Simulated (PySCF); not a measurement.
Ligands exchanged one at a time, Sn OCH3-C2H5. Gas-phase values, no solvent. One relaxed conformer stands for each flexible species; it need not be the lowest. Strings in code marks are SMILES.

Calculation: PBE-D3(BJ)/def2-TZVP // PBE0-D4/def2-SVP (PySCF). All candidates: neutral, multiplicity 1. Excitations are Tamm–Dancoff values on a coarser integration grid. The basis has no diffuse functions, so Rydberg states are missing or too high.

| Item | Result |
|---|---|
| HOMO | -6.34 eV |
| LUMO | -2.65 eV |
| S1 excitation (TDA) | 3.80 eV |

Name which member has these values.
A. `C[O][Sn]([O]C)([O]C)[O]C`
B. `C[CH2][Sn]([CH2]C)([O]C)[O]C`
C. `C[CH2][Sn]([O]C)([O]C)[O]C`
D. `C[CH2][Sn]([CH2]C)([CH2]C)[CH2]C`

A, `C[O][Sn]([O]C)([O]C)[O]C`. The others give `C[CH2][Sn]([O]C)([O]C)[O]C`: -5.92 eV, -1.75 eV, 4.32 eV; `C[CH2][Sn]([CH2]C)([O]C)[O]C`: -5.64 eV, -1.01 eV, 4.76 eV; `C[CH2][Sn]([CH2]C)([CH2]C)[CH2]C`: -5.87 eV, -0.21 eV, 5.78 eV
